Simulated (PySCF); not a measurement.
Excitations are Tamm–Dancoff values on a coarser integration grid. The basis has no diffuse functions, so Rydberg states are missing or too high.

Cartesian coordinates (Å):
SMILES: C(=C)[SiH2]C
```xyz
12

C     -2.1176    -0.6602     0.2522
C     -0.9662    -0.2229     0.7550
Si     0.2571     0.7874    -0.2191
C      1.9096    -0.0802    -0.3554
H     -2.4127    -0.4392    -0.7700
H     -2.8177    -1.2542     0.8335
H     -0.7326    -0.4798     1.7881
H     -0.3245     1.0236    -1.5703
H      0.4570     2.1081     0.4436
H      2.3342    -0.2622     0.6348
H      1.8003    -1.0428    -0.8597
H      2.6218     0.5248    -0.9212
```
Charge 0, spin multiplicity 1.

Problem. Estimate the S1 oscillator strength, S1 excitation (TDA) and HOMO–LUMO gap that PBE0-D3(BJ)/def2-TZVP (PySCF) returns for this input.

Solution. 
```json
{
  "S1 oscillator strength": "0.004",
  "S1 excitation (TDA)": "6.66 eV",
  "HOMO–LUMO gap": "7.48 eV"
}
```
